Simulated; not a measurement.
Basis sets compared for C₁₇H₂₈O. The state is a triplet with charge 0. Geometry PBE-D4/def2-SVP. The program on 2 threads of AMD EPYC 7R13 on a shared host and a share (18 GiB) of an NVIDIA H100 80GB HBM3; times are rough, and most runs start from earlier orbitals.

Cartesian coordinates in Å:
```
C 2.1408 0.0674 -1.7943
C 0.4020 -0.5230 -3.5135
C 0.1886 1.5749 -2.1434
O 0.3798 0.2326 -0.1255
C -1.3831 -0.3659 -1.7169
C 0.6080 1.8984 3.4981
C -1.7115 1.2437 2.5367
C 0.5668 -1.8706 -1.3703
C -1.3977 -1.9979 0.2141
C 0.8723 -0.6314 3.0853
C 1.1793 0.6347 -2.8562
C 1.3122 -0.6767 -0.7360
C 1.4778 0.7245 2.9676
C -0.3888 -1.3011 -2.4461
C -0.5605 0.7693 -1.0712
C -2.2252 -1.1446 -0.6871
C -0.5914 2.2829 2.6207
C -0.2042 -2.7076 -0.3310
H 2.8774 -0.6254 -2.2538
H 2.7115 0.8854 -1.3074
H 1.1056 -1.2071 -4.0355
H -0.2936 -0.1262 -4.2844
H 0.7275 2.4169 -1.6609
H -0.5352 2.0111 -2.8641
H -1.3706 0.3190 2.0310
H -2.0668 0.0967 -2.4623
H 1.2671 2.7884 3.6009
H 0.2573 1.6586 4.5279
H -2.5812 1.6377 1.9694
H -2.0761 0.9606 3.5468
H 1.3266 -2.5189 -1.8597
H -1.7846 -2.2701 1.2084
H 0.4116 -1.1270 2.2179
H 0.7411 -1.0961 4.0770
H 1.7496 1.1946 -3.6272
H 1.9544 -1.0259 0.0999
H 1.7246 0.9344 1.9056
H 2.4360 0.7512 3.5386
H -0.9483 -2.1363 -2.9235
H -1.2225 1.4274 -0.4707
H -2.8549 -0.4435 -0.0975
H -2.9515 -1.7778 -1.2642
H -0.2229 2.5105 1.5955
H -1.0100 3.2373 3.0109
H 0.4775 -3.0249 0.4882
H -0.5149 -3.6606 -0.8380
```

Single mean-field runs in def2-TZVP are fitted with def2-universal-jkfit. In the triplet geometry the species has come apart into loosely held pieces. At PBE-D4/def2-TZVP a singlet of charge 0 lies 3.33 eV below the triplet, each at its own geometry.

Binding counts from free atoms (C triplet, O triplet, H doublet) in the same basis, without a counterpoise term.

```csv
level,functions,energy (Eh),HOMO (eV),LUMO (eV),binding per atom (eV),wall time
PBE-D4/def2-SVP,392,-738.3253,-3.68,-1.89,4.54,7 s
PBE0-D4/def2-SVP,392,-738.4503,-5.06,-0.68,4.49,6 s
```

Estimate the rows for PBE-D4/def2-TZVP, PBE0-D4/def2-TZVP (with forces).


```csv
level,functions,energy (Eh),HOMO (eV),LUMO (eV),binding per atom (eV),wall time
PBE-D4/def2-TZVP,726,-739.1022,-3.74,-2.08,–,5.5 s
PBE0-D4/def2-TZVP (with forces),726,-739.2137,-5.06,-0.85,–,8 s
```
